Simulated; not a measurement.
## Which method gave which barrier?

Saddle point of CH10OSi2, singlet (CH₆OSi ([CH3][O][SiH3]) + SiH₄ → Si₂H₆ ([SiH3][SiH3]) + CH₄O ([CH3][OH]); bonds formed: Si1–Si8, O2–H7; bonds broken: Si1–O2, H7–Si8), PBE0-D4/def2-TZVP structure:

Si1  (-0.845, 0.243, 0.929)
O2  (0.902, -0.009, 0.454)
C3  (1.701, -1.131, 0.874)
H4  (-0.465, 0.023, 2.365)
H5  (-1.531, 1.561, 0.960)
H6  (-1.713, -0.906, 0.583)
H7  (0.624, 0.129, -0.564)
Si8  (-0.886, 0.912, -1.775)
H9  (2.739, -0.920, 0.628)
H10  (1.363, -2.040, 0.374)
H11  (1.584, -1.232, 1.952)
H12  (-2.369, 0.709, -1.760)
H13  (-0.423, 0.279, -3.058)
H14  (-0.681, 2.384, -1.962)
(Å)

Basis: def2-TZVPP, with def2-QZVPP for the basis limit; cores frozen in the correlated methods. Extrapolation: Hartree–Fock as exp(−7.88 √X), correlation as X^−2.97. Four methods, as single points on the PBE0-D4 structures, gave these electronic barriers from the start structure: 2.259, 2.370, 2.619, 3.425 eV.

The methods were, in alphabetical order, BLYP-D4, HF, MP2, PBE0-D4. Which gave which? (A judgement: the text doesn't fix the answer.)

The calculation gives: PBE0-D4 2.259; BLYP-D4 2.370; MP2 2.619; HF 3.425 eV. For comparison, CCSD(T) at an estimated basis limit (MP2 extrapolated from triple and quadruple zeta, plus CCSD(T) − MP2 in triple zeta) gives 2.585 eV.

T1 diagnostic: at most 0.013.

Labels in which every atom is bracketed show which atoms are joined, not bond orders.

For scale, one of the runs: CCSD(T)/def2-TZVPP, 286 basis functions, launched by `dft run in.yaml --threads 8 --pin off --events-out ev --progress --plain --max-ram 19148MiB`. Hardware: 8 CPU threads of an Arm Neoverse V1, shared host. Wall time 110 s; peak host memory 8.3 GiB.
